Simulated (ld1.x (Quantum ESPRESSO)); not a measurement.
## copper: PAW pseudisation with revPBE, scalar-relativistic reference atom.

Input for ld1.x (Quantum ESPRESSO) 7.5:

```
&input
   title='Cu', zed=29., rel=1, dft='REVPBE', iswitch=3,
   config='[Ar] 3d10 4s0.75 4p0.25',
   nld=3, rlderiv=5.00, eminld=-2.0, emaxld=5.0, deld=0.02
 /
 &inputp
   pseudotype=3, lpaw=.true., tm=.true., lloc=-1, rcloc=2.45,
   nlcc=.true., new_core_ps=.true., rcore=0.75,
   which_augfun='BESSEL', rmatch_augfun=0.70,
   file_pseudopw='Cu.UPF', file_wfcaegen='ae.wfc', file_wfcncgen='nc.wfc', file_beta='beta', file_chi='chi', file_wfcusgen='us.wfc'
 /
6
4S  1  0   0.75   0.00  1.70  1.90  0.0
4S  1  0   0.00   2.50  1.70  1.90  0.0
4P  2  1   0.25   0.00  3.30  4.60  0.0
4P  2  1   0.00   1.00  3.30  4.60  0.0
3D  3  2  10.00   0.00  0.75  1.00  0.0
3D  3  2   0.00   0.15  0.75  1.00  0.0
 &test
   configts(1)='3d10 4s0.75 4p0.25'
 /
```

Command:

```bash
ld1.x < Cu.in > Cu.out
```

The program printed (shortened: banner, matrices, multipoles, cross overlaps and the repeated all-electron block are left out):

```
Program LD1 v.7.5
     --------------------------- All-electron run ----------------------------

     Cu
     scalar relativistic calculation

     atomic number is 29.00
     dft =REVPBE   lsd =0 sic =0 latt =0  beta=0.20 tr2=1.0E-14
     Exchange-correlation= REVPBE
                           (   1   4   4   4   0   0   0)
     mesh =1199 r(mesh) = 100.25372 a.u. xmin = -7.00 dx = 0.01250
     1 Ry =  13.60569312 eV, c = 137.03599908

     n l     nl                  e(Ry)          e(Ha)          e(eV)
     1 0     1S 1( 2.00)      -650.6428      -325.3214     -8852.4467
     2 0     2S 1( 2.00)       -78.1387       -39.0694     -1063.1313
     2 1     2P 1( 6.00)       -67.4299       -33.7150      -917.4306
     3 0     3S 1( 2.00)        -8.4771        -4.2385      -115.3368
     3 1     3P 1( 6.00)        -5.3454        -2.6727       -72.7277
     3 2     3D 1(10.00)        -0.4097        -0.2048        -5.5738
     4 0     4S 1( 0.75)        -0.3635        -0.1817        -4.9455
     4 1     4P 1( 0.25)        -0.0721        -0.0361        -0.9811

     final scf error:  6.4E-15 reached in  28 iterations

     Etot =   -3309.931273 Ry,   -1654.965636 Ha,  -45033.909157 eV

     Ekin =    3359.179594 Ry,    1679.589797 Ha,   45703.966706 eV
     Encl =   -7968.297288 Ry,   -3984.148644 Ha, -108414.207619 eV
     Eh   =    1434.539001 Ry,     717.269501 Ha,   19517.897421 eV
     Exc  =    -135.352580 Ry,     -67.676290 Ha,   -1841.565666 eV

     normalization and overlap integrals

     s(1S/1S) =  1.000000  <r> =   0.0521  <r2> =    0.0037  r(max) =   0.0341
     s(2S/2S) =  1.000000  <r> =   0.2351  <r2> =    0.0652  r(max) =   0.1960
     s(2P/2P) =  1.000000  <r> =   0.2064  <r2> =    0.0523  r(max) =   0.1585
     s(3S/3S) =  1.000000  <r> =   0.7120  <r2> =    0.5863  r(max) =   0.6112
     s(3P/3P) =  1.000000  <r> =   0.7496  <r2> =    0.6652  r(max) =   0.6189
     s(3D/3D) =  1.000000  <r> =   1.0414  <r2> =    1.5481  r(max) =   0.6036
     s(4S/4S) =  1.000000  <r> =   2.9083  <r2> =   10.0225  r(max) =   2.2428
     s(4P/4P) =  1.000000  <r> =   5.3559  <r2> =   36.1293  r(max) =   3.6064

     ------------------------ End of All-electron run ------------------------

     --------------------- Generating PAW atomic setup --------------------

      Generating local potential from pseudized AE potential:
      Matching radius rcloc =   2.4500

      Local pseudo, rcloc= 2.479 Estimated cut-off energy=     3.95 Ry

      Computing core charge for nlcc:

       r > 0.76 : true rho core
      Core charge pseudized with two Bessel functions
      Integrated core pseudo-charge :  10.14
      Wfc-us  4S rcutus= 1.883  Estimated cut-off energy=    11.90 Ry
      Wfc-us  4S rcutus= 1.883  Estimated cut-off energy=    16.65 Ry
      Wfc-us  4P rcutus= 4.631  Estimated cut-off energy=     3.57 Ry
      Wfc-us  4P rcutus= 4.631  Estimated cut-off energy=     3.38 Ry
      Wfc-us  3D rcutus= 1.008  Estimated cut-off energy=   112.42 Ry
      Wfc-us  3D rcutus= 1.008  Estimated cut-off energy=   114.98 Ry

     Required augmentation: BESSEL   radius:    0.700000
     Suggested rho cutoff for augmentation: 201.86 Ry

     Estimated PAW energy = -213.188551 Ryd

     ------------------- End of pseudopotential generation -------------------

     Computing logarithmic derivative in   5.02273
     Computing logarithmic derivative in   5.02273
     Computing the partial wave expansion
     R is outside the sphere for l=    0 j= 0.00
     R is outside the sphere for l=    0 j= 0.00
     R is outside the sphere for l=    1 j= 0.00
     R is outside the sphere for l=    1 j= 0.00
     R is outside the sphere for l=    2 j= 0.00
     R is outside the sphere for l=    2 j= 0.00

     ---------------------- Testing the pseudopotential ----------------------

     Cu
     scalar relativistic calculation

     atomic number is 29.00   valence charge is 11.00
     dft = SLA  PW   REVX PBC   lsd =0 sic =0 latt =0  beta=0.20 tr2=1.0E-14
     mesh =1199 r(mesh) = 100.25372 xmin = -7.00 dx = 0.01250

     n l     nl             e AE (Ry)        e PS (Ry)    De AE-PS (Ry)
     3 2     3D   1(10.00)       -0.40967       -0.40971        0.00004
     1 0     4S   1( 0.75)       -0.36349       -0.36351        0.00002
     2 1     4P   1( 0.25)       -0.07211       -0.07212        0.00001

     eps = 7.2E-15  iter =  8

     Etot =   -3309.931273 Ry,   -1654.965636 Ha,  -45033.909157 eV
     Etotps =  -213.188558 Ry,    -106.594279 Ha,   -2900.578104 eV

     Ekin =     187.521653 Ry,      93.760827 Ha,    2551.362067 eV
     Encl =    -365.391770 Ry,    -182.695885 Ha,   -4971.408292 eV
     Ehrt =     100.034086 Ry,      50.017043 Ha,    1361.033077 eV
     Ecxc =    -135.352528 Ry,     -67.676264 Ha,   -1841.564956 eV
     (Ecc =     -22.689337 Ry,     -11.344668 Ha,    -308.704150 eV)

     ---------------------- End of pseudopotential test ----------------------
```

Generation and configuration tests took about 2 s on one core of a shared server CPU.

Transferability test of the new file with ld1.x, input:

```
&input
   title='Cu', zed=29., rel=1, dft='REVPBE', iswitch=2,
   config='[Ar] 3d10 4s0.75 4p0.25'
 /
 &test
   file_pseudo='Cu.UPF', nconf=8,
   configts(1)='3d10 4s0.75 4p0.25',
   configts(2)='3d10 4s1 4p0',
   configts(3)='3d10 4s0 4p0',
   configts(4)='3d9 4s0 4p0',
   configts(5)='3d9 4s1 4p1',
   configts(6)='3d10 4s0.5 4p0',
   configts(7)='3d9 4s2 4p0',
   configts(8)='3d7 4s0 4p0'
 /
```

```bash
ld1.x < Cu.test.in > Cu.test.out
```

Pseudopotential blocks of its output, shortened (energy terms left out):

```
     ---------------------- Testing the pseudopotential ----------------------

     n l     nl             e AE (Ry)        e PS (Ry)    De AE-PS (Ry)
     3 2     3D   1(10.00)       -0.40967       -0.40971        0.00004
     1 0     4S   1( 0.75)       -0.36349       -0.36351        0.00002
     2 1     4P   1( 0.25)       -0.07211       -0.07212        0.00001

     eps = 3.5E-15  iter =  8

     Etot =   -3309.931273 Ry,   -1654.965636 Ha,  -45033.909158 eV
     Etotps =  -213.188559 Ry,    -106.594279 Ha,   -2900.578106 eV

     ---------------------- End of pseudopotential test ----------------------

          ---------------------- Testing the pseudopotential ----------------------

     n l     nl             e AE (Ry)        e PS (Ry)    De AE-PS (Ry)
     3 2     3D   1(10.00)       -0.36432       -0.36446        0.00014
     1 0     4S   1( 1.00)       -0.33129       -0.33132        0.00002
     2 1     4P   1( 0.00)       -0.05016       -0.05003       -0.00012

     eps = 1.6E-15  iter = 10

     Etot =   -3310.002596 Ry,   -1655.001298 Ha,  -45034.879561 eV
     Etotps =  -213.259917 Ry,    -106.629959 Ha,   -2901.548988 eV
     dEtot_ae =      -0.071323 Ry
     dEtot_ps =      -0.071359 Ry,   Delta E=       0.000035 Ry

     ---------------------- End of pseudopotential test ----------------------

          ---------------------- Testing the pseudopotential ----------------------

     n l     nl             e AE (Ry)        e PS (Ry)    De AE-PS (Ry)
     3 2     3D   1(10.00)       -0.99458       -0.99305       -0.00153
     1 0     4S   1( 0.00)       -0.86284       -0.86379        0.00095
     2 1     4P   1( 0.00)       -0.47822       -0.48041        0.00219

     eps = 2.0E-17  iter =  9

     Etot =   -3309.413713 Ry,   -1654.706857 Ha,  -45026.867398 eV
     Etotps =  -212.670513 Ry,    -106.335257 Ha,   -2893.529738 eV
     dEtot_ae =       0.517560 Ry
     dEtot_ps =       0.518045 Ry,   Delta E=      -0.000486 Ry

     ---------------------- End of pseudopotential test ----------------------

          ---------------------- Testing the pseudopotential ----------------------

     n l     nl             e AE (Ry)        e PS (Ry)    De AE-PS (Ry)
     3 2     3D   1( 9.00)       -2.16838       -2.18159        0.01321  !
     1 0     4S   1( 0.00)       -1.63083       -1.63154        0.00071
     2 1     4P   1( 0.00)       -1.12445       -1.11836       -0.00609  !

     eps = 8.7E-15  iter =  8

     Etot =   -3307.855172 Ry,   -1653.927586 Ha,  -45005.662360 eV
     Etotps =  -211.108261 Ry,    -105.554130 Ha,   -2872.274210 eV
     dEtot_ae =       2.076101 Ry
     dEtot_ps =       2.080298 Ry,   Delta E=      -0.004197 Ry

     ---------------------- End of pseudopotential test ----------------------
```

The test run then stopped with an error in new_paw_hamiltonian: “negative rho”.
